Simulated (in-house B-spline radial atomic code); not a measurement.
## CAM-B3LYP excitations of No2+

Method: CAM-B3LYP. Computed with an all-electron radial atomic-structure program (B-spline basis): linear response of the closed shell [Rn] 5f14 with the functional's adiabatic kernel; scalar-relativistic (spin-free one-electron X2C), finite nucleus, no spin-orbit coupling, no double excitations, S, P, D and F terms only; shells from n = 4 respond. Only terms of natural parity with L up to 3 were computed.

Spin-orbit coupling is strong here, so these LS terms don't match observed levels.

Command:
```bash
python run_td.py task.json out
```
Settings (radii: box in bohr, nucleus in fm):
```
Z                        102
electrons                100
configuration            [Rn] 5f14
hamiltonian              x2c
method                   camb3lyp
box_radius               29.48
rms_radius               5.89892
intervals                72
```

Time taken, with all properties: 20 s on 1 thread of Arm Neoverse N1, with other jobs on the host.

The lowest states, in the order of their Tamm-Dancoff energies; the method's threshold (minus the highest occupied level) is 24.408 eV. Labels give the largest channel, * marks a mixed state, and oscillator strengths are full-response dipole values. Semilocal kernels can invert the small singlet-triplet splittings of Rydberg terms. Energies in eV:

```csv
state,full response,Tamm-Dancoff,oscillator strength
5f → 7s 3F,4.881,4.888,-
5f → 7s 1F,5.034,5.038,-
5f → 6d 3P,7.216,7.289,-
5f → 6d 3F,7.672,7.702,-
5f → 6d 1F,8.154,8.164,-
5f → 6d 1P,9.121,9.525,0.265
5f → 7p 3D,10.976,10.980,-
5f → 7p 1D,11.180,11.193,-
5f → 8s 3F,?,?,-
5f → 8s 1F,15.546,15.547,-
5f → 7d 3P,16.694,16.704,-
5f → 7d 3F,16.783,16.788,-
5f → 7d 1F,16.862,16.864,-
5f → 7d 1P,?,?,?
5f → 8p 3D,17.551,17.553,-
5f → 8p 1D,17.615,17.619,-
```

Question: Where does 5f → 8s 3F lie?

Answer: At 15.514 eV in full response, 15.516 eV in Tamm-Dancoff.

Question: Where does 5f → 7d 1P lie?

Answer: At 16.998 eV in full response, 17.056 eV in Tamm-Dancoff, oscillator strength 0.0028.

Question: How large is the singlet-triplet splitting of 5f → 7s (F terms) in Tamm-Dancoff?

Answer: 0.15 eV, from the unrounded values.

Question: What polarisabilities and dispersion coefficient does the method give?

Answer: Dipole 8.614 bohr³, quadrupole 21.32 bohr⁵, C6 60.65 hartree·bohr⁶ for two such species.
